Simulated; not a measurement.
Task: Isoelectronic series with 8 electrons, all held in the configuration [He] 2s2 2p4, which need not be the ground one along the series. All-electron calculation, scalar-relativistic Kohn-Sham, PBEsol, spin-unpolarised, spherical densities, point nucleus. Program: a radial shooting solver on a logarithmic mesh with Libxc functionals. Total energies (hartree) and mean radii <r> (bohr):

ion,E (hartree),2p,2s,1s
O,-74.74885,1.265,1.142,0.1999
S8+,-365.67429,0.4050,0.4518,0.09680
Cr16+,-884.67974,0.2441,0.2798,0.06345
Ge24+,-1636.84736,0.1744,0.2016,0.04692
Zr32+,-2629.92953,0.1353,0.1566,0.03700
Cd40+,-3874.65318,0.1101,0.1272,0.03035
Ba48+,-5385.3387,0.09253,0.1064,0.02554
Gd56+,-7180.8505,0.07950,0.09068,0.02187
Hf64+,-9286.0604,0.06943,0.07835,0.01895
Hg72+,-11734.1681,0.06138,0.06830,0.01656
Ra80+,-14570.5510,0.05479,0.05987,0.01453
Rf96+,-21697.7258,0.04458,0.04614,0.01117
Cn104+,-26242.2880,0.04052,0.04024,0.009699

Estimate the row of Cm88+.

Result: E (hartree) -17859.5738; 2p 0.04927; 2s 0.05259; 1s 0.01276.

Time and hardware: 14 timed runs behind this took 0.03 to 0.05 s of wall time each (median 0.04 s), on one thread (processor not recorded).
